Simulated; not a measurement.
1-fluoro-1-methoxyethene (C3H5FO), SMILES O(C(F)=C)C.

The structure is a stationary point at r2SCAN-D4/def2-SVP. A frequency run showed that this geometry is not a minimum. Other conformers were not sampled.

Two levels are set side by side: PBE/def2-SVPD and CAM-B3LYP/def2-SVPD. Energy differences of separate SCF runs at the same geometry; the states with an electron removed or added have multiplicity 2 and 2. Differences are taken from unrounded values.

```
quantity                           CAM-B3LYP   PBE  PBE minus CAM-B3LYP
---------------------------------  ---------  ----  -------------------
vertical ionisation energy (eV)         9.03  8.78                -0.25
vertical singlet–triplet gap (eV)       4.34  4.42                 0.08
```
